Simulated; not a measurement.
Wavefunction ladder for C$_{3}$H$_{5}$BrO, SMILES `C=C(Br)CO`

```xyz
10

C     1.183   -0.648    0.943
C     0.034   -0.434    0.329
Br   -1.291   -1.797    0.260
C    -0.386    0.832   -0.349
O    -0.695    0.667   -1.709
H     1.416   -1.580    1.440
H     1.930    0.138    0.956
H     0.446    1.538   -0.299
H    -1.233    1.266    0.203
H    -1.404    0.019   -1.776
```

The species carries charge 0 and has multiplicity 1. Correlated methods include outer-core shells of Br, which these sets cover unevenly. Scalar relativity is left out up to krypton. The geometry is a stationary point of PBE0-D4/def2-TZVP. It is one conformer, not always the lowest. Frozen core, restricted reference.

| basis | HF (Eh) | MP2 corr. |
| --- | --- | --- |
| def2-SVP | -2763.29705 | -0.82271 |
| def2-TZVPP | -2763.83795 | -1.01140 |
| def2-QZVPP | -2763.89598 | -1.38010 |

**Question.** Estimate the CCSD correlation energy and the (T) correction in each basis where they were run (hartree).

**Answer.** 
```csv
basis,CCSD corr.,(T)
def2-SVP,-0.85859,-0.02566
def2-TZVPP,-1.03905,-0.04293
```

Wall-clock times of runs on this molecule (10 atoms): PBE0-D4/def2-SVP single point, 1.2 s; PBE0-D4/def2-QZVPP single point, 9 s; MP2/def2-QZVPP single point, 28 s; PBE0-D4/def2-TZVP vibrational analysis, 2.7 min. They ran on 4 threads of Arm Neoverse V2. The hosts were shared, and the program was a development build.
